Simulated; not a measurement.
Reactions of C$_{3}$H$_{10}$AlN, SMILES `C[CH](C)[AlH][NH2]`.

Calculated with an electronic-structure code (gas phase, PBE0-D4/def2-TZVP geometries, no zero-point term in ΔE). CCSD(T)/CBS is the MP2 limit (def2-TZVPP, def2-QZVPP) plus CCSD(T) − MP2 in def2-TZVPP, frozen cores. This one scheme is used for every species. DFT in def2-TZVPP. B3LYP here is the variant with VWN-RPA as its local correlation; programs differ in this. For Se outer-core shells are correlated without core-valence functions, which leaves a few kJ/mol of doubt a bond. Scalar relativity is left out up to krypton. One conformer a species, not always the lowest.

```json
{"reaction": "`C[CH](C)[AlH][NH2]` + `N=C[SiH2]O` → `C[CH](C)[AlH][OH]` + `N=C[SiH2]N`", "B2PLYP (kcal/mol)": "1.3", "ωB97X-V (kcal/mol)": "1.5", "B3LYP-D4 (kcal/mol)": "1.4", "CCSD/CBS(def2) (kcal/mol)": "1.4"}
{"reaction": "`C[CH](C)[AlH][NH2]` + `C#CCCCC` → `C[CH2][Al]([NH2])[CH](C)C` + `C#CCC`", "B2PLYP (kcal/mol)": "-5.8", "ωB97X-V (kcal/mol)": "-4.7", "B3LYP-D4 (kcal/mol)": "-6.1", "CCSD/CBS(def2) (kcal/mol)": "-5.0"}
{"reaction": "`C[CH](C)[AlH][NH2]` + `NB(O)F` → `CC(C)OB(N)F` + `[NH2][AlH2]`", "B2PLYP (kcal/mol)": "7.7", "ωB97X-V (kcal/mol)": "6.5", "B3LYP-D4 (kcal/mol)": "7.5", "CCSD/CBS(def2) (kcal/mol)": "8.4"}
{"reaction": "`C[CH](C)[AlH][NH2]` + CH₃OH → `C[O][AlH][NH2]` + `CCC`", "B2PLYP (kcal/mol)": "-39.5", "ωB97X-V (kcal/mol)": "-37.7", "B3LYP-D4 (kcal/mol)": "-38.3", "CCSD/CBS(def2) (kcal/mol)": "-38.3"}
{"reaction": "`C[CH](C)[AlH][NH2]` + `[CH3][Al]([OH])[F]` → `CC(C)[O][Al]([CH3])[F]` + `[NH2][AlH2]`", "B2PLYP (kcal/mol)": "10.7", "ωB97X-V (kcal/mol)": "9.5", "B3LYP-D4 (kcal/mol)": "10.0", "CCSD/CBS(def2) (kcal/mol)": "11.5"}
{"reaction": "`C[CH](C)[AlH][NH2]` + `Cl[SiH2][SeH]` → `[NH2][AlH][SeH]` + `CC(C)[SiH2]Cl`", "B2PLYP (kcal/mol)": "-20.2", "ωB97X-V (kcal/mol)": "-20.6", "B3LYP-D4 (kcal/mol)": "-19.9", "CCSD/CBS(def2) (kcal/mol)": "-20.9"}
{"reaction": "`C[CH](C)[AlH][NH2]` + `CBO[SiH2][SiH3]` → `[NH2][AlH][O][SiH2][SiH3]` + `CBC(C)C`", "B2PLYP (kcal/mol)": "-10.1", "ωB97X-V (kcal/mol)": "-9.9", "B3LYP-D4 (kcal/mol)": "-9.4", "CCSD/CBS(def2) (kcal/mol)": "-11.0"}
{"reaction": "`C[CH](C)[AlH][NH2]` + `CNC` → `C[N](C)[AlH][NH2]` + `CCC`", "B2PLYP (kcal/mol)": "-26.6", "ωB97X-V (kcal/mol)": "-25.5", "B3LYP-D4 (kcal/mol)": "-26.2", "CCSD/CBS(def2) (kcal/mol)": "-26.2"}
{"reaction": "`C[CH](C)[AlH][NH2]` + `C[SiH](O)S` → `C[CH](C)[AlH][SH]` + `C[SiH](N)O`", "B2PLYP (kcal/mol)": "-4.1", "ωB97X-V (kcal/mol)": "-4.2", "B3LYP-D4 (kcal/mol)": "-3.9", "CCSD/CBS(def2) (kcal/mol)": "-4.8"}
{"reaction": "`C[CH](C)[AlH][NH2]` + `CC(=O)O[SiH3]` → `[NH2][AlH][C](=O)O[SiH3]` + `CC(C)C`", "B2PLYP (kcal/mol)": "-0.5", "ωB97X-V (kcal/mol)": "0.4", "B3LYP-D4 (kcal/mol)": "-0.1", "CCSD/CBS(def2) (kcal/mol)": "0.0"}
```

Q: Give the CCSD(T)/CBS values in the same order. (Estimate.)

A: Computed: 1.6, -5.2, 8.6, -37.4, 11.8, -20.7, -10.4, -25.9, -4.6, -0.4 kcal/mol.

Largest T1 diagnostic: 0.016, for `[NH2][AlH][C](=O)O[SiH3]`.

Wall-clock times of runs on species here (6 to 21 atoms): PBE0-D4/def2-TZVPP single point (29 runs), 1.2 to 31 s each on 2 to 4 threads, plus one NVIDIA H100 GPU for 5 of the runs; B3LYP-D4/def2-TZVPP single point (29 runs), 1.6 to 19 s each on 2 to 4 threads, plus one NVIDIA H100 GPU for 5 of the runs; MP2/def2-QZVPP single point (26 runs), 4.8 to 51 s each on 2 to 4 threads, plus one NVIDIA H100 GPU for 6 of the runs; PBE0-D4/def2-TZVP relaxation (29 runs), 6 s to 3.9 min each on 2 to 4 threads, plus one NVIDIA H100 GPU for 6 of the runs; CCSD(T)/def2-QZVPP single point (3 runs), 30 to 87 s each on 2 threads, plus one NVIDIA H100 GPU for one of the runs; PBE0-D4/def2-TZVP vibrational analysis (24 runs), 29 s to 4.8 min each on 2 to 4 threads, plus one NVIDIA H100 GPU for 4 of the runs. They ran on various AMD EPYC, Arm Neoverse and Intel Xeon processors (where recorded). Some hosts and some GPUs were shared, so the times are rough. The program was a development build.
